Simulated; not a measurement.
A set of 12 reactions (redistribution), with CCSD(T)/CBS values in kJ/mol:

```csv
reaction,ΔE
`[NH2][AlH][CH2][GeH3]` + `CBBF` → `CB[BH][AlH][NH2]` + `F[CH2][GeH3]`,207.1
`[AlH2][BH]C[SeH]` + `N[SiH](O)F` → `N[SiH](F)[SeH]` + `OC[BH][AlH2]`,134.9
`C[SiH](Cl)Cl` + `C[N](C)[Ge][Cl]` → `C[Si](Cl)(Cl)Cl` + `C[N](C)[GeH]`,35.3
`[NH2][Al]([OH])[F]` + `BO[CH2][GeH3]` → `B[O][Al]([OH])[F]` + `N[CH2][GeH3]`,-51.3
`C[S][SbH2]` + `C[SiH]([AlH2])Cl` → `C[SiH](Cl)[SbH2]` + `C[S][AlH2]`,-116.1
`COB(Br)OC` + `O[SiH](F)F` → `COB(F)Br` + `CO[SiH](O)F`,37.6
`FC(F)(F)C1=CC(C(F)(F)F)=[O+][Al-]([Cl])([Cl])[O]1` + `OB(O)Cl` → `[Cl][Al]([Cl])[Cl]` + `O[B-]1(O)OC(C(F)(F)F)=CC(C(F)(F)F)=[O+]1`,102.5
`C[O][Ga]([CH3])[F]` + `O[Si](F)(F)[SiH3]` → `[CH3][Ga]([F])[SiH3]` + `CO[Si](O)(F)F`,-87.4
`C[S][Zn][OH]` + `CO[SiH](C)Cl` → `C[S][Zn][Cl]` + `CO[SiH](C)O`,-93.7
`BS[SiH](C)Cl` + `C[SiH2][Al]([F])[Cl]` → `C[SiH](Cl)[Al]([F])[Cl]` + `BS[SiH2]C`,10.4
`[NH2][AlH][CH2][GeH3]` + `FCC=[Se]` → `[NH2][AlH][CH2]C=[Se]` + `F[CH2][GeH3]`,6.3
`PO[AsH2]` + `OCC[SiH2]O` → `OCC[AsH2]` + `O[SiH2]OP`,-108.7
```

Calculated with an electronic-structure code (gas phase, PBE0-D4/def2-TZVP geometries, no zero-point term in ΔE). CCSD(T)/CBS adds triple-zeta CCSD(T) − MP2 to the extrapolated MP2 energy (def2 sets, frozen cores). This one scheme is used for every species. Functionals use def2-TZVPP. Elements past krypton have def2 core potentials. For As, Br, Ga, Ge, Sb, Se outer-core shells are correlated without core-valence functions, which leaves a few kJ/mol of doubt a bond. Scalar relativity is left out up to krypton. Each species was taken in one conformer, which may not be the lowest. Close contacts that the SMILES don't draw, and that count in the energies: H···B 1.32 Å in `CB[BH][AlH][NH2]`; Se···Al 2.75 Å in `[AlH2][BH]C[SeH]`.

Task: Give the mean, mean absolute and largest difference (level minus CCSD(T)/CBS, kJ/mol) for: PBE-D4, r2SCAN-D4, ωB97M-V, r2SCAN, PBE0, MP2/def2-TZVPP, SCS-MP2/def2-TZVPP, CCSD/def2-TZVPP, CCSD(T)/def2-TZVPP, MP2/def2-QZVPP, SCS-MP2/def2-QZVPP, HF/CBS(def2), MP2/CBS(def2), CCSD/CBS(def2). (Estimate.)

Result: The calculation gave: 
```json
{"level": "PBE-D4", "mean": "-1.6", "mean absolute": "11.2", "largest": "-38.4"}
{"level": "r2SCAN-D4", "mean": "-2.3", "mean absolute": "4.3", "largest": "-18.5"}
{"level": "ωB97M-V", "mean": "-1.4", "mean absolute": "3.0", "largest": "7.1"}
{"level": "r2SCAN", "mean": "-2.5", "mean absolute": "4.4", "largest": "-18.5"}
{"level": "PBE0", "mean": "-2.6", "mean absolute": "5.7", "largest": "-19.9"}
{"level": "MP2/def2-TZVPP", "mean": "0.6", "mean absolute": "3.6", "largest": "9.0"}
{"level": "SCS-MP2/def2-TZVPP", "mean": "2.1", "mean absolute": "3.2", "largest": "14.8"}
{"level": "CCSD/def2-TZVPP", "mean": "0.7", "mean absolute": "2.9", "largest": "15.8"}
{"level": "CCSD(T)/def2-TZVPP", "mean": "0.6", "mean absolute": "1.4", "largest": "2.9"}
{"level": "MP2/def2-QZVPP", "mean": "0.4", "mean absolute": "3.0", "largest": "-8.3"}
{"level": "SCS-MP2/def2-QZVPP", "mean": "1.9", "mean absolute": "3.1", "largest": "13.7"}
{"level": "HF/CBS(def2)", "mean": "2.0", "mean absolute": "16.9", "largest": "78.2"}
{"level": "MP2/CBS(def2)", "mean": "0.0", "mean absolute": "2.9", "largest": "-9.1"}
{"level": "CCSD/CBS(def2)", "mean": "0.2", "mean absolute": "3.0", "largest": "13.0"}
```

The largest T1 diagnostic in the set is 0.017, for `[NH2][AlH][CH2]C=[Se]` (customary mark 0.02).

CCSD(T)/CBS is a level of theory with its own doubt, and the functionals carry their triple-zeta basis error, so these figures describe this set and don't rank the functionals.

Wall-clock times of runs on species here (4 to 19 atoms): PBE-D4/def2-TZVPP single point (46 runs), 0.5 to 15 s each on 2 to 11 threads, plus one NVIDIA H100 GPU for 4 of the runs; r2SCAN-D4/def2-TZVPP single point (46 runs), 0.85 to 18 s each on 2 to 11 threads, plus one NVIDIA H100 GPU for 4 of the runs; wB97M-V/def2-TZVPP single point (46 runs), 1.8 to 30 s each on 2 to 11 threads, plus one NVIDIA H100 GPU for 4 of the runs; CCSD(T)/def2-QZVPP single point (3 runs), 13 to 31 s each on 2 to 4 threads, plus one NVIDIA H100 GPU for 2 of the runs; PBE0-D4/def2-TZVP relaxation (46 runs), 2.1 s to 2 min each on 2 to 11 threads, plus one NVIDIA H100 GPU for 6 of the runs; PBE0-D4/def2-TZVP vibrational analysis (37 runs), 11 s to 8.3 min each on 2 to 4 threads, plus one NVIDIA H100 GPU for 3 of the runs. They ran on various AMD EPYC, Arm Neoverse and Intel Xeon processors (where recorded). Some hosts and some GPUs were shared with other jobs. The program was a development build.
